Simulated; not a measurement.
The numbers below are computed, except where a source is named.
Si+, 13 electrons, occupied as [He] 2s2 2p4 3s2 3p1 4p2 (not the ground configuration).

Level of theory: Dirac Kohn-Sham, PBE, spin-unpolarised, spherical densities, point nucleus; open shells are shared between the two j in proportion to 2j + 1 (a radial shooting solver on a logarithmic mesh with Libxc functionals).

Energy parts (eV):
| part | energy |
|---|---|
| total | -7624.540 |
| kinetic | 7649.647 |
| electron-nucleus | -17639.980 |
| Hartree | 2864.640 |
| exchange-correlation | -498.847 |

Orbitals (lengths in bohr, moments of r in powers of bohr; r(max) is where P^2 peaks):
| orbital | occ. | eigenvalue (eV) | r(max) | <r> | <r^2> |
|---|---|---|---|---|---|
| 1s1/2 | 2 | -1872.649 | 0.07259 | 0.1112 | 0.01663 |
| 2s1/2 | 2 | -201.8899 | 0.4409 | 0.5380 | 0.3432 |
| 2p1/2 | 1.33333 | -161.1972 | 0.3685 | 0.4915 | 0.2997 |
| 2p3/2 | 2.66667 | -160.4355 | 0.3699 | 0.4933 | 0.3018 |
| 3s1/2 | 2 | -35.7901 | 1.461 | 1.650 | 3.112 |
| 3p1/2 | 0.333333 | -26.2310 | 1.540 | 1.777 | 3.663 |
| 3p3/2 | 0.666667 | -26.1406 | 1.543 | 1.781 | 3.680 |
| 4p1/2 | 0.666667 | -6.8810 | 4.387 | 4.741 | 25.23 |
| 4p3/2 | 1.33333 | -6.8665 | 4.394 | 4.748 | 25.30 |

The highest occupied level is 4p3/2 at -6.867 eV. The density falls to 0.001 e/bohr^3 at r = 5.63 bohr. Summed over all electrons, <r^2> = 62.38 bohr^2, which gives a Langevin (diamagnetic) susceptibility term of -49.4 x 10^-6 cm^3/mol.

Run time: the run behind this took 0.08 s on one thread of Arm Neoverse V2. The host was shared, so the time is rough.
